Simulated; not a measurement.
Coupled-cluster diagnostics for Al(NCMe)H3 (C2H6AlN).

Geometry of the singlet (r2SCAN-D4/def2-SVP):

```
atom   x (Å)   y (Å)   z (Å)
 Al1  -1.764  -0.498  -1.553
  N2  -0.286  -0.079  -0.240
  C3   0.566   0.161   0.505
  C4   1.631   0.460   1.435
  H5   1.244   0.443   2.465
  H6   2.043   1.457   1.221
  H7   2.431  -0.289   1.338
  H8  -0.919  -0.454  -2.915
  H9  -2.743   0.736  -1.252
 H10  -2.203  -1.939  -1.004
```

Correlated methods freeze 8 core orbitals.

Q: Estimate the CCSD(T) correlation energy, the shares of MP2 and (T), T1 and the reference's ⟨S²⟩ for: charge 0, singlet, own geometry in def2-TZVPP; and the rough time on 4 threads of Arm Neoverse N1 on a shared host.

A: 
```json
{"state": "charge 0, singlet, own geometry", "basis": "def2-TZVPP", "correlation (eV)": "-18.477", "MP2 share (%)": "90.6", "(T) share (%)": "4.1", "T1": "0.012", "⟨S²⟩ (pure)": "0.00 (0.00)", "wall time": "66 s"}
```
Customary marks for T1 are 0.02 (closed shells), 0.045 (open shells) and about 0.05 (3d metals). T1 stays under 0.02 throughout.
